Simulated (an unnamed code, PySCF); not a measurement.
Stretching the Ge2–H3 bond in BGeH5 (SMILES [BH2][GeH3]) (multiplicity 1 held, fragments rigid). Energies count from the point at 1.540 Å.
Geometry at that point (charge 0, multiplicity 1):
```xyz
7

B     -1.68448    -0.08981    -0.38806
Ge     0.32433     0.01333     0.07253
H      1.16136    -1.18219    -0.41786
H      0.93481     1.29603    -0.53232
H      0.50580     0.12015     1.60208
H     -2.40523     0.79344    -0.04632
H     -2.15298    -1.00476    -0.98629
```

Restricted levels (R-, RO-) in cc, def2 and unpolarised 6-31G sets keep to the state of the molecule at rest. U- levels take the lowest unrestricted solution at each point, which mixes spins at long bonds. Active spaces are followed from a long bond inwards. Curves can end on different states.

Cores are frozen in the correlated methods. Filled d and f shells under p-block atoms count as core. Rows in LANL2DZ carry no dispersion term and start afresh at each structure. LANL2DZ brings its own core potentials from Na on.

Programs: unnamed code; PySCF for LANL2DZ rows. Each number belongs to the level named beside it.

```
level                                  energy at R = 4.927 Å (kcal/mol)
-------------------------------------  --------------------------------
R-PBE/cc-pVTZ                                                (withheld)
U-r2SCAN/cc-pVTZ                                                  85.71
R-B3LYP/LANL2DZ                                              (withheld)
U-B3LYP/LANL2DZ                                                   86.97
U-B3LYP/cc-pVTZ                                                   87.46
R-CCSD(T)/cc-pVTZ                                                 74.38
SC-NEVPT2 on CASSCF(2,2)/cc-pVTZ                                  84.03
FIC-NEVPT4(SD) on CASSCF(2,2)/cc-pVTZ                             86.89
FIC-MRCISD+Q on CASSCF(2,2)/cc-pVTZ                               87.41
```

The R-CCSD(T) value, 74.38 kcal/mol, lies well below the multireference rows because restricted coupled cluster breaks down at so long a bond: it is a failure of the method, not the bond's true energy.

**Question.** Fill in the missing entries.

**Answer.** 
- R-PBE/cc-pVTZ, energy at R = 4.927 Å (kcal/mol): 110.80
- R-B3LYP/LANL2DZ, energy at R = 4.927 Å (kcal/mol): 126.41

Doubts at one or more of the structures used: a restricted determinant that unrestricted orbitals would lower (R-PBE/cc-pVTZ, R-B3LYP/LANL2DZ, R-CCSD(T)/cc-pVTZ); a spin-contaminated determinant (U-r2SCAN/cc-pVTZ, U-B3LYP/LANL2DZ, U-B3LYP/cc-pVTZ); other coupled-cluster roots lie near (R-CCSD(T)/cc-pVTZ); T1 above 0.05 (R-CCSD(T)/cc-pVTZ).
